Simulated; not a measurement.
Polarisability of the hassium ion Hs3+, [Rn] 5f14 6d4 7s1, at imaginary frequency. Calculated with a radial shooting solver on a logarithmic mesh with Libxc functionals: scalar-relativistic Kohn-Sham, exchange-only LDA, spin-polarised, spherical densities, finite nucleus; open shells are filled with parallel spins first (spin-orbit coupling, left out, can overturn this in heavy ions); Fermi nuclear charge, rms radius 5.97 fm (estimated from 0.836 A^(1/3) + 0.57 fm). Response by self-consistent Sternheimer equations with the Hartree and adiabatic exchange-only LDA kernel, the relativistic mass of each level held fixed and spin-orbit coupling left out.

| w (hartree) | alpha1(iw) (bohr^3) |
|---|---|
| 0.00266 | 13.31 |
| 0.0143 | 13.30 |
| 0.0360 | 13.26 |
| 0.0697 | 13.13 |
| 0.118 | 12.81 |
| 0.186 | 12.15 |
| 0.280 | 11.03 |
| 0.413 | 9.424 |
| 0.605 | 7.514 |
| 0.892 | 5.578 |
| 1.35 | 3.828 |
| 2.12 | 2.374 |
| 3.59 | 1.269 |
| 6.94 | 0.5235 |
| 17.5 | 0.1233 |

Static values: alpha1 = 13.31 bohr^3 (1.973 angstrom^3; uncoupled 22.16). C6 = 103.1, triple-dipole C9 = 921.6 atomic units. One-pole (London) frequency 4 C6 / (3 alpha1^2) = 0.776 hartree, against 1.251 for minus the highest occupied eigenvalue.

Run time: the run behind this took 2.8 s on one thread (processor not recorded).
